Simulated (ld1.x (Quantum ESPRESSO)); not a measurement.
**Configuration tests for erbium (Er) (ultrasoft)**

Er, ultrasoft, made with ld1.x (Quantum ESPRESSO) 7.5 (LDA (PZ), scalar-relativistic). Core [Kr] 4d10, reference 4f12 5s2 5p6 5d0 6s0.5 6p0 (charge +1.5). Waves: 5s (bound): rcut 1.60, rcutus 1.90 bohr; 6s (bound): rcut 1.60, rcutus 1.90 bohr; 5p (bound): rcut 1.95, rcutus 2.00 bohr; 6p (bound, empty): rcut 1.95, rcutus 2.00 bohr; 5d (bound, empty): rcut 2.55, rcutus 2.90 bohr; 5d channel at 0.05 Ry: rcut 2.55, rcutus 2.90 bohr; 4f (bound): rcut 1.10, rcutus 1.30 bohr; 4f channel at 0.05 Ry: rcut 1.10, rcutus 1.30 bohr. Local part: all-electron potential smoothed inside 1.30 bohr (lloc = -1). Core correction: none. Augmentation charge: PSQ, radius 0.90 bohr.

Energies are relative to the spin-unpolarised reference configuration 4f12 5s2 5p6 5d0 6s0.5 6p0; without spin polarisation the order of configurations can differ from experiment. Spin-polarised rows fill each open shell by Hund’s rule, majority spin first.

Its overlap operator is not positive definite in a basis up to 400 Ry (lowest eigenvalue s -1.72), so the file is unfit for use: the generalised eigenproblem breaks down once the basis is large enough, and its test numbers describe a broken file.

```csv
valence configuration,charge,ΔE all-electron (eV),error AE − PS (meV)
4f12 5s2 5p6 5d0 6s2 6p0,0,-11.982,+4.8
4f12 5s2 5p6 5d0 6s1 6p0,+1,-5.378,+2.2
4f12 5s2 5p6 5d0 6s0 6p0,+2,6.789,-2.7
4f12 5s2 5p6 5d0.5 6s1.5 6p0,0,-10.513,+3.9
4f11 5s2 5p6 5d1 6s1 6p0,+1,0.094,+82
4f12 5s2 5p5 5d0 6s2 6p0,+1,20.014,-25
4f11 5s2 5p6 5d0 6s2 6p0,+1,-1.324,+66
4f12 5s2 5p6 5d0 6s0.5 6p0 (spin-polarised),+1.5,-0.783,+864
4f12 5s2 5p6 5d0 6s2 6p0 (spin-polarised),0,-12.689,+881
```

The ghost test of this file was not conclusive.

Run time: the run behind this needed 3 s on one thread (processor not recorded).
